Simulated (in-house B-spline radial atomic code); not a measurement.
The protactinium ion Pa³⁺: [Xe] 4f14 5d10 5f2 6s2 (6p1/2)2 (6p3/2)3 6d1 (with a hole in an inner shell)

Computed with a radial B-spline atomic code at the basis-set limit: Dirac-Kohn-Sham B3LYP, spherical fractional occupations, Fermi nucleus of rms radius 5.69952 fm.

Effective charges: Z_r = [3n² - l(l+1)]/(2<r>) from the radius, Z_e = n√(-2ε) from the energy, and Slater's rules. Values are occupation-weighted means over j. An effective charge above Z reflects the relativistic contraction of the inner shells.

```csv
shell,electrons,ε (eV),<r> (bohr),Z_r,Z_e,Slater
1s,2,-112810,0.01388,108.06,91.06,90.70
2s,2,-21041,0.0575,104.35,78.65,86.85
2p,6,-17877,0.05334,93.74,72.50,86.85
3s,2,-5326.4,0.1496,90.23,59.36,79.75
3p,6,-4426.9,0.1527,81.85,54.11,79.75
3d,10,-3495.6,0.1403,74.86,48.09,69.85
4s,2,-1374.4,0.3258,73.67,40.20,63.25
4p,6,-1074.8,0.3483,66.04,35.55,63.25
4d,10,-729.17,0.3642,57.66,29.28,51.85
4f,14,-379.7,0.3626,49.64,21.13,40.45
5s,2,-324.92,0.6836,54.86,24.43,33.35
5p,6,-231.04,0.7646,47.74,20.60,33.35
5d,10,-120.64,0.9075,38.02,14.89,19.85
6s,2,-71.825,1.501,35.97,13.79,11.90
6p,5,-48.286,1.788,29.64,11.30,11.90
5f,2,-24.84,1.487,21.18,6.76,12.65
6d,1,-22.351,2.605,19.58,7.69,4.00
```

The least bound orbital is 6d5/2 at -22.03 eV, and it is also the most diffuse (<r> = 2.64 bohr).

For the 1s electron the small component carries 12.4 % of the norm, the zero-frequency Breit interaction raises the level by 491.9 eV, self-energy by 335.1 eV, and vacuum polarisation lowers it by 82.27 eV.

Caution: exact exchange at fractional occupations of open shells leaves self-interaction of up to several eV.

The calculation behind this took 1.9 s of wall time on one thread (processor not recorded).
